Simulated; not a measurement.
Reactions of CH5ClSeSi (`ClC[SiH2][SeH]`).

Gas-phase electronic energies from the program, PBE0-D4/def2-TZVP geometries. CCSD(T)/CBS adds triple-zeta CCSD(T) − MP2 to the extrapolated MP2 energy (def2 sets, frozen cores). This one scheme is used for every species. Functionals use def2-TZVPP. def2 core potentials past Kr. For Br, Ge, I, Se outer-core shells are correlated without core-valence functions, which leaves a few kJ/mol of doubt a bond. Scalar relativity is left out up to krypton. Each species was taken in one conformer, which may not be the lowest. Close contacts that the SMILES don't draw, and that count in the energies: Se···Al 2.70 Å in `[AlH2][CH2][SiH2][SeH]`.

| reaction | r2SCAN-D4 (eV) | MP2/CBS(def2) (eV) | CCSD(T)/CBS(def2) (eV) |
| --- | --- | --- | --- |
| `ClC[SiH2][SeH]` + `[F][Ge]([F])([F])[SiH3]` → `[SiH3][SiH2]CCl` + `[F][Ge]([F])([F])[SeH]` | 0.35 | 0.46 | 0.41 |
| `ClC[SiH2][SeH]` + H₂Se → `[SeH][SiH2][SeH]` + `CCl` | -0.74 | -0.78 | -0.73 |
| `ClC[SiH2][SeH]` + NH₃ → `N[SiH2]CCl` + H₂Se | 0.17 | 0.21 | 0.18 |
| `ClC[SiH2][SeH]` + `[AlH3]` → `[AlH2][CH2][SiH2][SeH]` + HCl | -1.38 | -1.37 | -1.32 |
| `ClC[SiH2][SeH]` + HI → `ClCI` + `[SiH3][SeH]` | 0.58 | 0.51 | 0.54 |
| `ClC[SiH2][SeH]` + `O[SiH3]` → `O[SiH2][SiH2][SeH]` + `CCl` | -0.12 | 0.02 | -0.05 |
| `ClC[SiH2][SeH]` + `[CH3][AlH][CH3]` → `[CH3][AlH][CH2]CCl` + `[SiH3][SeH]` | 0.40 | 0.42 | 0.39 |
| `ClC[SiH2][SeH]` + `P[SeH]` → `P[Se][SiH2][SeH]` + `CCl` | -0.74 | -0.82 | -0.75 |
| `ClC[SiH2][SeH]` + HBr → `ClC[SiH2]Br` + H₂Se | -0.28 | -0.29 | -0.29 |
| `ClC[SiH2][SeH]` + PH₃ → `P[SiH2]CCl` + H₂Se | 0.43 | 0.50 | 0.46 |

Largest T1 diagnostic: 0.013, for `[F][Ge]([F])([F])[SiH3]`.

Wall-clock times of runs on species here (2 to 13 atoms): PBE0-D4/def2-TZVPP single point (25 runs), 0.2 to 19 s each; r2SCAN-D4/def2-TZVPP single point (25 runs), 0.6 to 18 s each; PBE0-D4/def2-TZVP vibrational analysis (20 runs), 1.5 s to 7.7 min each; CCSD(T)/def2-TZVPP single point (25 runs), 0.25 s to 7 min each. They ran on 2 to 4 threads of various AMD EPYC, Arm Neoverse and Intel Xeon processors (where recorded). Some hosts were shared, so the times are rough. The program was a development build.
